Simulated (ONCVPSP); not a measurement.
# LDA (Perdew-Zunger) ONCV dataset for iodine (I), scalar-relativistic all-electron reference.

iodine, optimised norm-conserving Vanderbilt (ONCV), made with ONCVPSP 4.0.1 (LDA (Perdew-Zunger), scalar-relativistic). Core [Ar] 3d10 4s2, reference 4p6 4d10 5s2 5p5. Waves: 5s: rc 1.40 bohr, ncon 4, nbas 7, qcut 5.5 1/bohr, 1 projector; 4p+5p: rc 1.40 bohr, ncon 4, nbas 7, qcut 11 1/bohr, 2 projectors; 4d: rc 1.45 bohr, ncon 4, nbas 8, qcut 9.2 1/bohr, 2 projectors, debl 3 Ha. Local part: polynomial inside 1.00 bohr (lpopt 5, dvloc0 1 Ha). Core correction: none.

(1) Does this generation succeed?

Answers

(1) No. ONCVPSP 4.0.1 stopped with "optimize: ERROR ps0norm > uunorm, code will stop": the continuity conditions at rc already need more norm inside rc than the all-electron wave has, so norm conservation cannot be met. It happened in the s channel.

The ONCVPSP run behind this lasted 0.25 s of wall time on one thread (processor not recorded).
